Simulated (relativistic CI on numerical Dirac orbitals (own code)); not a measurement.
Sensitivity of the levels of Rf⁷⁺ to α and to the nuclear radius

Method of calculation: Dirac-Coulomb-Breit CI, orbitals from a KLI potential per configuration, derivatives by finite differences, unscaled Slater integrals, QED left out (own radial code, finite nucleus).

Configurations in the expansion (outside the closed core [Xe] 4f14 5d10): 5f11 6s2 6p6, 5f13 6s2 6p4, 5f12 6s2 6p5, 5f10 6s2 6p6 7s, 5f13 6s 6p5, 5f13 6p6, 5f12 6s 6p6, 5f9 6s2 6p6 7s2. Levels of other configurations are missing.

With x = (α/α₀)² − 1 an excitation energy changes as ω = ω₀ + qx; K = 2q/ω₀ is the relative enhancement. Terms are leading LS components, so labels can repeat. The field-shift factor is F = δν/δ⟨r²⟩ for the transition from the lowest level.

Lowest level 5f11 6s2 6p6 4I°_15/2.

```
                Level  ω₀ (cm⁻¹)  q (cm⁻¹)  F (GHz/fm²)
 5f11 6s2 6p6 2G°_9/2    12612.0    -396.2        0.175
5f11 6s2 6p6 2H°_11/2    14679.1      6101        -1.44
 5f11 6s2 6p6 2P°_3/2    17265.0      3240         -1.4
5f11 6s2 6p6 4I°_13/2    21489.9     18890         10.3
 5f11 6s2 6p6 2D°_5/2    30372.8      9682        0.687
 5f11 6s2 6p6 2H°_9/2    32064.5     21690         10.1
5f11 6s2 6p6 4I°_11/2    35384.4     27860          6.8
 5f11 6s2 6p6 4F°_7/2    35975.8     16430         6.77
 5f11 6s2 6p6 4S°_3/2    36866.1     21810         9.49
 5f11 6s2 6p6 2G°_7/2    38078.0     18010         3.54
5f11 6s2 6p6 2K°_15/2    42241.6     58470       -0.708
5f12 6s2 6p5 4H°_13/2    42266.1    126600        -77.7
5f12 6s2 6p5 4I°_15/2    42588.0     82100        -62.8
```

At this charge configurations can still be misplaced by up to about 7 % of their energy. Terms inside the open d or f shell come out 10 to 20 % too wide with unscaled integrals. Levels and lines within the n = 5 or 6 shells can be off by up to 10 % or somewhat more, and those that change n by about 2 %, since core polarisation is missing. Levels that differ in their count of f electrons can be misplaced by several ten thousand cm⁻¹, since the correlation energy of f electrons is missing or only estimated; rates across such gaps can be off by orders of magnitude.

(1) Which transition from the lowest level has the largest |K|?

Results:

(1) 5f12 6s2 6p5 4H°_13/2 at 42266.1 cm⁻¹, K = 5.99.
